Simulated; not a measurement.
Exchange energies: the exact (Fock) value of the Kohn-Sham orbitals and density-functional approximations, in hartree. Species: Ar15+ [He] 2s1; Co4+ [Ar] 3d5; Bh [Rn] 5f14 6d5 7s2; S4+ [Ne] 3s2; Lu+ [Xe] 4f14 6s2. All-electron calculation, non-relativistic Kohn-Sham, r2SCAN, spin-polarised, spherical densities, point nucleus; meta-GGA in the generalised Kohn-Sham scheme. Program: a radial shooting solver on a logarithmic mesh with Libxc functionals. Every spin shell is full or empty, so the densities are truly spherical. Functionals are evaluated on that one density, not self-consistently.

| functional | Ar15+ | Co4+ | Bh | S4+ | Lu+ |
|---|---|---|---|---|---|
| exact | -12.6166 | -56.6583 | -553.145 | -23.5158 | -282.343 |
| LDA | -10.950 | -52.963 | -534.67 | -21.584 | -271.54 |
| PBE | -12.441 | -56.362 | -551.26 | -23.391 | -281.97 |
| PBEsol | -11.907 | -54.989 | -544.26 | -22.676 | -277.60 |
| revPBE | -12.605 | -56.523 | -551.63 | -23.497 | -282.24 |
| OPTX | -12.586 | -56.959 | -565.41 | -23.520 | -287.87 |
| G96 | -12.595 | -56.776 | -555.70 | -23.536 | -284.23 |
| revTPSS | -12.642 | -56.252 | -548.22 | -23.414 | -280.35 |
| SCAN | -12.588 | -56.795 | -552.97 | -23.570 | -283.03 |
| r2SCAN | -12.581 | -56.647 | -551.77 | -23.511 | -282.35 |
| Tao-Mo | -12.671 | -56.368 | -548.53 | -23.494 | -280.58 |
| MVS | -12.566 | -56.626 | -553.29 | -23.444 | -282.95 |

Time and hardware: 5 timed runs behind this needed 0.12 to 0.57 s of wall time each (median 0.22 s), on one thread (processor not recorded).
